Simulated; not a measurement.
Reactions of CH₆ClFSi₂, SMILES `F[SiH](Cl)C[SiH3]`.

Program: an electronic-structure code. Geometries: PBE0-D4/def2-TZVP. ΔE: electronic, gas phase. CCSD(T)/CBS adds triple-zeta CCSD(T) − MP2 to the extrapolated MP2 energy (def2 sets, frozen cores). This one scheme is used for every species, atoms too. Functionals use def2-TZVPP. No spin–orbit coupling; open shells (•) take unrestricted orbitals. Spin–orbit coupling would lower the free atoms: a little for C, Cl, F, Si. def2 core potentials past Kr. For I outer-core shells are correlated without core-valence functions, so the limit isn't a true one: a few kJ/mol of doubt a bond, and 10 to 20 or more in all where bonds break to atoms. One conformer a species, not always the lowest. Close contacts that the SMILES don't draw, and that count in the energies: S···B 2.11 Å in `BCS[SiH](F)Cl`.

```csv
reaction,CCSD(T)/CBS(def2) (kcal/mol)
`F[SiH](Cl)C[SiH3]` + `C#CC` → `C#CC[SiH](F)Cl` + `C[SiH3]`,2.7
`F[SiH](Cl)C[SiH3]` + HI → `F[SiH](Cl)I` + `C[SiH3]`,-15.8
`F[SiH](Cl)C[SiH3]` → C• + Cl• + F• + 6 H• + 2 Si•,920.5
`F[SiH](Cl)C[SiH3]` + `CO[SiH](O)Cl` → `O[Si@@H](Cl)O[Si@H](F)Cl` + `CC[SiH3]`,?
`F[SiH](Cl)C[SiH3]` → `C[SiH](F)Cl` + `[SiH2]`,56.8
`F[SiH](Cl)C[SiH3]` + `[AlH2][SiH3]` → `[AlH2][SiH2]C[SiH3]` + `F[SiH2]Cl`,?
`F[SiH](Cl)C[SiH3]` + `FBN[SiH3]` → `FBN([SiH3])[SiH3]` + `C[SiH](F)Cl`,-10.7
`F[SiH](Cl)C[SiH3]` + H₂ → `[SiH3]C[SiH2]Cl` + H–F,29.8
`F[SiH](Cl)C[SiH3]` + `BCS` → `BCS[SiH](F)Cl` + `C[SiH3]`,-18.3
`F[SiH](Cl)C[SiH3]` + H₂ → `F[SiH2]Cl` + `C[SiH3]`,?
```

Question: Fill in the missing values. (Best estimate.)

Answer: The calculation gave: `F[SiH](Cl)C[SiH3]` + `CO[SiH](O)Cl` → `O[Si@@H](Cl)O[Si@H](F)Cl` + `CC[SiH3]`: -38.8 kcal/mol; `F[SiH](Cl)C[SiH3]` + `[AlH2][SiH3]` → `[AlH2][SiH2]C[SiH3]` + `F[SiH2]Cl`: +2.2 kcal/mol; `F[SiH](Cl)C[SiH3]` + H₂ → `F[SiH2]Cl` + `C[SiH3]`: -0.3 kcal/mol.

Largest T1 diagnostic: 0.014, for `[SiH2]`.

Wall times of runs on species here (2 to 13 atoms): PBE0-D4/def2-TZVPP single point (21 runs), 0.05 to 6 s each on 2 to 4 threads, plus one NVIDIA H100 GPU for one of the runs; PBE0-D4/def2-TZVP vibrational analysis (16 runs), 0.15 s to 4.2 min each on 2 to 4 threads. They ran on various AMD EPYC, Arm Neoverse and Intel Xeon processors (where recorded). Some hosts and some GPUs were shared, and the program was a development build.
